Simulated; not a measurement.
Question: These are the eigenvalues of the occupied orbitals of an atom or ion with whole-number occupations (hartree). Method: scalar-relativistic Kohn-Sham, r2SCAN, spin-polarised, spherical densities, finite nucleus; meta-GGA in the generalised Kohn-Sham scheme; Fermi nuclear charge, rms radius of each element as measured or else 0.836 A^(1/3) + 0.57 fm; computed with a radial shooting solver on a logarithmic mesh with Libxc functionals.

| orbital | eigenvalue |
|---|---|
| 1s down | -4154.704 |
| 1s up | -4154.704 |
| 2s down | -776.0738 |
| 2s up | -776.0737 |
| 2p down | -647.6503 |
| 2p up | -647.6502 |
| 3s up | -196.7868 |
| 3s down | -196.7821 |
| 3p up | -160.8991 |
| 3p down | -160.8942 |
| 3d up | -129.0749 |
| 3d down | -129.0713 |
| 4s up | -51.13113 |
| 4s down | -51.12872 |
| 4p up | -39.35737 |
| 4p down | -39.35569 |
| 4d up | -27.23774 |
| 4d down | -27.23575 |
| 4f up | -14.34867 |
| 4f down | -14.34458 |
| 5s up | -12.38595 |
| 5s down | -12.37166 |
| 5p up | -8.77891 |
| 5p down | -8.75816 |
| 5d up | -4.87939 |
| 5d down | -4.85144 |
| 6s up | -3.03650 |
| 6s down | -3.00907 |
| 6p up | -2.11297 |
| 6p down | -2.09192 |
| 5f up | -1.38764 |

Which element is it, and in what charge state? The configuration may be excited. Open shells, if any, are filled with parallel spins first.

Answer: Z = 91, protactinium, charge +4: Pa4+ in [Rn] 5f1. The list shows which subshells hold electrons but not how many an open one holds; the 1s level, -4154.7 hartree, gives Z - s = 91.2 by -(Z - s)^2/2, which with screening and relativity narrows Z to a few neighbours, and the depths of the outer levels then fix element, charge and occupations together.

Cost: the run behind this took 0.36 s (wall time) on one thread (processor not recorded).
